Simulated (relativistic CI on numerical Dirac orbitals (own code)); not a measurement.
# Slater and spin-orbit integrals, Fl LXXIII

Computed by Dirac-Coulomb-Breit CI, separate exchange-only KLI orbitals for each configuration, model QED (radiative potential, 1s self-energy scaled to tabulated hydrogen-like ionisation energies up to Z = 110 and extrapolated), unscaled Slater integrals (own radial code, finite nucleus).

Slater integrals F^k, G^k are unscaled and averaged over j, outside the closed core [Ar] 3d10; ζ comes from projecting the Hamiltonian with its Breit term on Σ l·s of the shell.

- 4s2 4p6 4d6: F^2(4d,4d) = 429140, F^4(4d,4d) = 292110, ζ(4d) = 548310 cm⁻¹; <r>(4d) = 0.2302, <r^2>(4d) = 0.06086 (bohr units).
- 4s2 4p6 4d5 4f: F^2(4d,4d) = 428960, F^4(4d,4d) = 291990, ζ(4d) = 547900, F^2(4d,4f) = 435480, F^4(4d,4f) = 281270, G^1(4d,4f) = 410550, G^3(4d,4f) = 293180, G^5(4d,4f) = 218530, ζ(4f) = 124810 cm⁻¹; <r>(4d) = 0.2304, <r^2>(4d) = 0.06092, <r>(4f) = 0.2099, <r^2>(4f) = 0.04961 (bohr units).
- 4s2 4p5 4d7: ζ(4p) = 5.3567e+06, F^2(4d,4d) = 429120, F^4(4d,4d) = 292090, F^2(4p,4d) = 428410, G^1(4p,4d) = 520530, G^3(4p,4d) = 333330, ζ(4d) = 547670 cm⁻¹; <r>(4p) = 0.2264, <r^2>(4p) = 0.05867, <r>(4d) = 0.2302, <r^2>(4d) = 0.06086 (bohr units).

(1) Give the Racah parameters of the d shell in 4s2 4p6 4d6.

Averages of the first 10 configurations, taken without configuration mixing, which lowers the lowest level and can move excited configurations by several eV; other configurations of the list can lie among them:

| Configuration | Parity | States | Average energy above the lowest level (eV) |
| --- | --- | --- | --- |
| 4s2 4p6 4d6 | even | 210 | 279.3 |
| 4s2 4p6 4d5 4f | odd | 3528 | 766.8 |
| 4s2 4p5 4d7 | odd | 720 | 1066.8 |
| 4s2 4p4 4d8 | even | 675 | 1860.1 |
| 4s 4p6 4d7 | even | 240 | 1977.2 |
| 4s 4p6 4d6 4f | odd | 5880 | 2460.3 |
| 4s2 4p6 4d5 5s | even | 504 | 1715.9 |
| 4p6 4d8 | even | 45 | 3684.3 |
| 4s2 4p6 4d5 5p | odd | 1512 | 2121.4 |
| 4s2 4p6 4d4 5s2 | even | 210 | 3166.9 |

Answers

(1) B = F²/49 − 5F⁴/441 = 5446 cm⁻¹ and C = 35F⁴/441 = 23184 cm⁻¹.

The calculation behind this took 3 s of wall time on one thread (processor not recorded).
